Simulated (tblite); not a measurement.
H6BP, triplet, at the geometry of the source list (a higher spin typed on purpose: for a closed-shell molecule this is an excited state); GFN1-xTB run with tblite 0.6.0.

Here is a job for tblite.
```
$ tblite run mol.xyz --method gfn1 --charge 0 --spin 2 --json tblite.json --no-restart

# file mol.xyz
8

B      0.36690000     0.85550000     0.59250000
H      1.48550000     0.56600000     0.88240000
H      0.28800000     1.78950000    -0.14270000
H     -0.37050000     0.91610000     1.52620000
P     -0.26610000    -0.62040000    -0.42970000
H      0.35640000    -0.97610000    -1.61900000
H     -1.56330000    -0.63340000    -0.92520000
H     -0.29690000    -1.89720000     0.11560000
```

What the program printed (banner, timings and long lists left out):

```
xTB calculator
 | screened Coulomb repulsion
 | Coulomb electrostatics
 |  * isotropic Klopman-Ohno-Mataga-Nishimoto electrostatics
 |  * onsite third-order electrostatics
 | DFT-D3(BJ) dispersion correction

halogen bonding energy    0.0000000000000E+00 Eh
repulsion energy          7.5120164151871E-02 Eh
dispersion energy        -1.8501937012222E-03 Eh
number of electrons       1.4000000000000E+01 e
integral cutoff           2.3778036236194E+01 bohr

------------------------------------------------------------
  cycle        total energy    energy error   density error
------------------------------------------------------------
      1     -6.942501483687  -7.0157715E+00   3.9875776E-01
      2     -6.908537564231   3.3963919E-02   2.3566800E-01
      3     -6.266865083504   6.4167248E-01   3.0772148E-01
      4     -6.946205616046  -6.7934053E-01   4.6865937E-02
      5     -6.941821892718   4.3837233E-03   5.3376087E-02
      6     -6.943558652872  -1.7367602E-03   4.2212861E-02
      7     -6.925515092921   1.8043560E-02   9.9129898E-02
      8     -6.940636561635  -1.5121469E-02   5.4359579E-02
      9     -6.946951053079  -6.3144914E-03   1.3927535E-02
     10     -6.947488528174  -5.3747510E-04   6.3417356E-03
     11     -6.947437699842   5.0828332E-05   7.9067475E-03
     12     -6.947538754860  -1.0105502E-04   5.0293840E-03
     13     -6.947604842396  -6.6087536E-05   1.3542633E-03
     14     -6.947608764396  -3.9220001E-06   6.3817191E-05
     15     -6.947608764613  -2.1675639E-10   7.4536477E-06
------------------------------------------------------------

electronic energy        -7.0208787350638E+00 Eh
total energy             -6.9476087646132E+00 Eh

Post processing:
 | Mayer-Wiberg bond orders

[Info] JSON dump of results written to 'tblite.json'
```
